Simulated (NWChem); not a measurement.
```csv
,SMILES,formula,geometry optimised at
A,[O]=[Mo](=[O])([NH2])[OH],MoNH3O3,PBE0/def2-SVP
B,[SiH3]I,SiH3I,PBE0/def2-SVP
C,[PH2][GaH][PH2],GaP2H5,B3LYP/6-31G* (spherical d)
D,[MoH3]([F])([F])[F],MoH3F3,PBE0/def2-SVP
```

Problem. Rank by dipole moment, lowest first, as NWChem gives it at PBE/def2-SVP; def2 core potentials past Kr. Flexible species stand in one conformer each, which need not be the lowest.

Solution. D (0.70 D), B (1.15 D), C (1.50 D), A (2.66 D)
